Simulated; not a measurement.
Results of a calculation; reference values are marked as such.
Species: the phosphorus ion P+. Configuration: [Ne] 3s2 3p2. Level of theory: scalar-relativistic Kohn-Sham, r2SCAN, spin-polarised, spherical densities, finite nucleus; open shells are filled with parallel spins first; meta-GGA in the generalised Kohn-Sham scheme; Fermi nuclear charge, rms radius 3.1889 fm (a radial shooting solver on a logarithmic mesh with Libxc functionals).

Local quantities along the radius. ELF = 1/(1 + alpha^2) is the electron localisation function; alpha = (tau - tau_W)/tau_unif compares the Pauli kinetic energy density with that of the uniform gas (summed over spins); -r V(r) is the screened charge that the Kohn-Sham potential of spin up presents (atomic units); r v_xc is r times the local exchange-correlation potential of spin up (hartree bohr, multiplicative part alone); s = |grad rho|/(2 (3 pi^2)^(1/3) rho^(4/3)) is the reduced gradient. tau is taken from the large components.

| r (bohr) | ELF | alpha | -r V(r) | r v_xc | s |
|---|---|---|---|---|---|
| 0.003334 | 1.000 | 0.009476 | 14.90 | -0.08156 | 0.4268 |
| 0.003759 | 1.000 | 0.009577 | 14.88 | -0.08748 | 0.4236 |
| 0.004239 | 1.000 | 0.009708 | 14.87 | -0.09412 | 0.4211 |
| 0.004817 | 1.000 | 0.009885 | 14.84 | -0.1021 | 0.4194 |
| 0.005432 | 1.000 | 0.01009 | 14.82 | -0.1105 | 0.4184 |
| 0.006124 | 1.000 | 0.01034 | 14.79 | -0.1198 | 0.4182 |
| 0.006905 | 1.000 | 0.01064 | 14.76 | -0.1302 | 0.4187 |
| 0.007848 | 1.000 | 0.01102 | 14.72 | -0.1425 | 0.4200 |
| 0.008849 | 1.000 | 0.01145 | 14.68 | -0.1553 | 0.4220 |
| 0.009977 | 1.000 | 0.01197 | 14.63 | -0.1695 | 0.4248 |
| 0.01125 | 1.000 | 0.01259 | 14.58 | -0.1851 | 0.4284 |
| 0.01278 | 1.000 | 0.01338 | 14.52 | -0.2034 | 0.4333 |
| 0.01441 | 1.000 | 0.01429 | 14.46 | -0.2221 | 0.4389 |
| 0.01625 | 1.000 | 0.01540 | 14.38 | -0.2425 | 0.4456 |
| 0.01832 | 1.000 | 0.01676 | 14.30 | -0.2646 | 0.4535 |
| 0.02083 | 1.000 | 0.01857 | 14.20 | -0.2900 | 0.4636 |
| 0.02348 | 1.000 | 0.02071 | 14.09 | -0.3155 | 0.4747 |
| 0.02648 | 0.999 | 0.02344 | 13.97 | -0.3425 | 0.4876 |
| 0.02985 | 0.999 | 0.02696 | 13.84 | -0.3709 | 0.5028 |
| 0.03393 | 0.999 | 0.03193 | 13.68 | -0.4026 | 0.5217 |
| 0.03825 | 0.999 | 0.03822 | 13.52 | -0.4332 | 0.5424 |
| 0.04313 | 0.998 | 0.04681 | 13.34 | -0.4645 | 0.5666 |
| 0.04863 | 0.997 | 0.05882 | 13.14 | -0.4961 | 0.5947 |
| 0.05483 | 0.994 | 0.07602 | 12.93 | -0.5278 | 0.6273 |
| 0.06232 | 0.989 | 0.1034 | 12.68 | -0.5620 | 0.6675 |
| 0.07026 | 0.980 | 0.1426 | 12.43 | -0.5949 | 0.7104 |
| 0.07922 | 0.960 | 0.2034 | 12.17 | -0.6294 | 0.7578 |
| 0.08932 | 0.918 | 0.2991 | 11.88 | -0.6621 | 0.8075 |
| 0.1015 | 0.823 | 0.4637 | 11.53 | -0.6725 | 0.8569 |
| 0.1145 | 0.667 | 0.7062 | 11.11 | -0.6101 | 0.8886 |
| 0.1291 | 0.473 | 1.056 | 10.62 | -0.4926 | 0.8877 |
| 0.1455 | 0.313 | 1.482 | 10.21 | -0.4904 | 0.8320 |
| 0.1654 | 0.226 | 1.848 | 9.819 | -0.5526 | 0.7019 |
| 0.1865 | 0.217 | 1.898 | 9.424 | -0.6141 | 0.5404 |
| 0.2102 | 0.273 | 1.632 | 8.978 | -0.6502 | 0.3971 |
| 0.237 | 0.396 | 1.235 | 8.541 | -0.7209 | 0.3108 |
| 0.2694 | 0.568 | 0.8730 | 8.112 | -0.8542 | 0.2895 |
| 0.3038 | 0.705 | 0.6470 | 7.641 | -0.9209 | 0.3169 |
| 0.3425 | 0.794 | 0.5101 | 7.137 | -0.9539 | 0.3710 |
| 0.3862 | 0.842 | 0.4331 | 6.640 | -0.9790 | 0.4421 |
| 0.4389 | 0.864 | 0.3961 | 6.146 | -1.012 | 0.5345 |
| 0.4948 | 0.864 | 0.3962 | 5.703 | -1.023 | 0.6397 |
| 0.5579 | 0.840 | 0.4362 | 5.283 | -1.014 | 0.7677 |
| 0.6291 | 0.772 | 0.5442 | 4.870 | -0.9673 | 0.9224 |
| 0.7093 | 0.610 | 0.7990 | 4.322 | -0.7470 | 1.097 |
| 0.8061 | 0.323 | 1.448 | 3.867 | -0.6105 | 1.254 |
| 0.9089 | 0.132 | 2.561 | 3.557 | -0.5818 | 1.239 |
| 1.025 | 0.083 | 3.315 | 3.341 | -0.6395 | 0.9514 |
| 1.155 | 0.133 | 2.554 | 3.018 | -0.5869 | 0.5774 |
| 1.313 | 0.387 | 1.259 | 3.026 | -0.8767 | 0.3876 |
| 1.481 | 0.700 | 0.6548 | 2.870 | -0.9731 | 0.4252 |
| 1.669 | 0.844 | 0.4298 | 2.638 | -0.9720 | 0.5465 |
| 1.882 | 0.884 | 0.3628 | 2.480 | -1.012 | 0.7063 |
| 2.139 | 0.880 | 0.3690 | 2.310 | -1.011 | 0.9193 |
| 2.412 | 0.849 | 0.4224 | 2.165 | -0.9825 | 1.175 |
| 2.72 | 0.783 | 0.5257 | 2.024 | -0.9221 | 1.520 |
| 3.066 | 0.668 | 0.7045 | 1.850 | -0.7980 | 2.006 |
| 3.485 | 0.477 | 1.047 | 1.534 | -0.5111 | 2.781 |
| 3.929 | 0.267 | 1.655 | 1.231 | -0.2213 | 3.912 |
| 4.43 | 0.109 | 2.857 | 1.061 | -0.05754 | 5.710 |
| 4.995 | 0.034 | 5.361 | 1.160 | -0.1591 | 8.695 |
| 5.677 | 0.007 | 11.58 | 1.143 | -0.1426 | 14.37 |
| 6.401 | 0.001 | 26.58 | 1.099 | -0.09842 | 24.39 |
| 7.217 | 0.000 | 68.84 | 1.057 | -0.05707 | 44.12 |

On this mesh the ELF has minima near r = 0.19, 1.0 bohr, which separate the shells, and maxima near 0.44 (0.86), 1.9 (0.88).

Self-consistent cycle (total energy in hartree, residual of the potential): 1: -341.222938, 2e+00; 2: -341.540462, 1e+00; 3: -341.705843, 2e-01; 4: -341.708295, 2e-02; 5: -341.708421, 5e-03; 6: -341.708434, 7e-04; 7: -341.708433, 2e-04; 8: -341.708433, 1e-04; 9: -341.708433, 7e-05; 10: -341.708433, 3e-05; 11: -341.708433, 4e-06; 12: -341.708433, 8e-06; 13: -341.708433, 2e-06; 14: -341.708433, 2e-06; 15: -341.708433, 3e-06; 16: -341.708433, 4e-07.

Timing: the calculation behind this took 0.13 s of wall time on one thread of Arm Neoverse V2. The host was shared, so the time is rough.
